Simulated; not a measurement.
A set of 12 reactions (redistribution), with CCSD(T)/CBS values in kJ/mol:

| reaction | ΔE |
| --- | --- |
| `[SiH3]CS` + `BC[SiH2]F` → `B[SiH2]CS` + `C[SiH2]F` | 42.3 |
| `FCBCF` + `F[SiH](S)I` → `FCBI` + `FC[SiH](F)S` | 29.5 |
| `N#[C][GeH2][SH]` + `N#[C][GaH][OH]` → `N#[C][GeH2][C]#N` + `[OH][GaH][SH]` | -16.0 |
| `C#C[SiH2][Te]C` + `[SiH3][AlH][S][SiH3]` → `C[Te][AlH][SiH3]` + `C#C[SiH2]S[SiH3]` | -2.3 |
| `C[SiH2]C[SiH2]O` + `[SiH3][GaH][SH]` → `O[SiH2]C[SiH2]S` + `[CH3][GaH][SiH3]` | 59.1 |
| `OB[Si](F)([SiH3])Cl` + `[Cl][GeH3]` → `O[BH][GeH3]` + `F[Si]([SiH3])(Cl)Cl` | -47.6 |
| `O[SiH](F)NBS` + `O[SiH](F)F` → `FBS` + `O[Si@@H](F)N[Si@@H](O)F` | 57.7 |
| `[OH][GeH]1[O][SiH2]1` + `BCBC` → `[O]1[SiH2][GeH2]1` + `BCB(C)O` | -106.2 |
| `C[SiH2]S[SiH](Cl)Cl` + `O[SiH](O)C[SiH2]F` → `O[SiH](O)C[SiH](Cl)Cl` + `C[SiH2]S[SiH2]F` | -8.3 |
| `OC([SiH3])[SiH2]Cl` + `C=[CH][SnH3]` → `C=C[SiH2]Cl` + `O[CH]([SiH3])[SnH3]` | -2.0 |
| `[OH][Ti]([OH])([F])[Cl]` + `CC(C)[O][Cd][NH2]` → `[NH2][Ti]([OH])([F])[Cl]` + `CC(C)[O][Cd][OH]` | 37.3 |
| `C[O][SnH2][SeH]` + `O[SiH](F)F` → `C[O][SnH2][OH]` + `F[SiH](F)[SeH]` | 127.2 |

Program: an electronic-structure code. Geometries: PBE0-D4/def2-TZVP. ΔE: electronic, gas phase. CBS: MP2 limit from def2 TZ/QZ plus the TZ coupled-cluster correction, frozen cores. This one scheme is used for every species. DFT in def2-TZVPP. B3LYP here is the variant with VWN-RPA as its local correlation; programs differ in this. Elements past krypton have def2 core potentials. For Cd, Ga, Ge, I, Se, Sn, Te, Ti outer-core shells are correlated without core-valence functions, which leaves a few kJ/mol of doubt a bond. Scalar relativity is left out up to krypton. Each species was taken in one conformer, which may not be the lowest.

Problem. Give the mean, mean absolute and largest difference (level minus CCSD(T)/CBS, kJ/mol) for: r2SCAN-D4, ωB97X-V, ωB97M-V, B2PLYP, PBE, r2SCAN, B3LYP, HF/def2-TZVPP, CCSD/def2-TZVPP, CCSD(T)/def2-TZVPP, HF/def2-QZVPP, SCS-MP2/def2-QZVPP, MP2/CBS(def2), CCSD/CBS(def2). (An estimate is asked.)

Solution. Computed: 
```json
{"level": "r2SCAN-D4", "mean": "0.6", "mean absolute": "2.1", "largest": "7.1"}
{"level": "ωB97X-V", "mean": "1.1", "mean absolute": "3.1", "largest": "7.7"}
{"level": "ωB97M-V", "mean": "1.3", "mean absolute": "2.8", "largest": "6.0"}
{"level": "B2PLYP", "mean": "1.1", "mean absolute": "1.5", "largest": "5.8"}
{"level": "PBE", "mean": "-0.9", "mean absolute": "3.1", "largest": "-10.4"}
{"level": "r2SCAN", "mean": "0.5", "mean absolute": "2.1", "largest": "6.9"}
{"level": "B3LYP", "mean": "0.8", "mean absolute": "2.2", "largest": "8.9"}
{"level": "HF/def2-TZVPP", "mean": "3.7", "mean absolute": "5.2", "largest": "18.9"}
{"level": "CCSD/def2-TZVPP", "mean": "0.7", "mean absolute": "2.2", "largest": "5.9"}
{"level": "CCSD(T)/def2-TZVPP", "mean": "0.4", "mean absolute": "2.2", "largest": "6.6"}
{"level": "HF/def2-QZVPP", "mean": "3.8", "mean absolute": "5.2", "largest": "19.3"}
{"level": "SCS-MP2/def2-QZVPP", "mean": "1.4", "mean absolute": "1.7", "largest": "5.1"}
{"level": "MP2/CBS(def2)", "mean": "1.3", "mean absolute": "2.5", "largest": "6.2"}
{"level": "CCSD/CBS(def2)", "mean": "0.4", "mean absolute": "0.9", "largest": "2.9"}
```

The largest T1 diagnostic in the set is 0.024, for `[NH2][Ti]([OH])([F])[Cl]` (customary mark 0.02).

CCSD(T)/CBS is a level of theory with its own doubt, and the functionals carry their triple-zeta basis error, so these figures describe this set and don't rank the functionals.

Wall-clock times of runs on species here (5 to 15 atoms): PBE0-D4/def2-TZVPP single point (47 runs), 0.65 to 16 s each on 2 to 4 threads, plus one NVIDIA H100 GPU for 7 of the runs; wB97X-V/def2-TZVPP single point (47 runs), 1.8 to 18 s each on 2 to 4 threads, plus one NVIDIA H100 GPU for 7 of the runs; wB97M-V/def2-TZVPP single point (47 runs), 2.2 to 27 s each on 2 to 4 threads, plus one NVIDIA H100 GPU for 7 of the runs; MP2/def2-QZVPP single point (46 runs), 3.4 to 37 s each on 2 to 4 threads, plus one NVIDIA H100 GPU for 9 of the runs; CCSD(T)/def2-TZVPP single point (47 runs), 1.9 s to 10 min each on 2 to 4 threads, plus one NVIDIA H100 GPU for 10 of the runs; CCSD(T)/def2-QZVPP single point, 3.1 min on 2 threads. They ran on various AMD EPYC, Arm Neoverse and Intel Xeon processors (where recorded). Some hosts and some GPUs were shared, so the times are rough. The program was a development build.
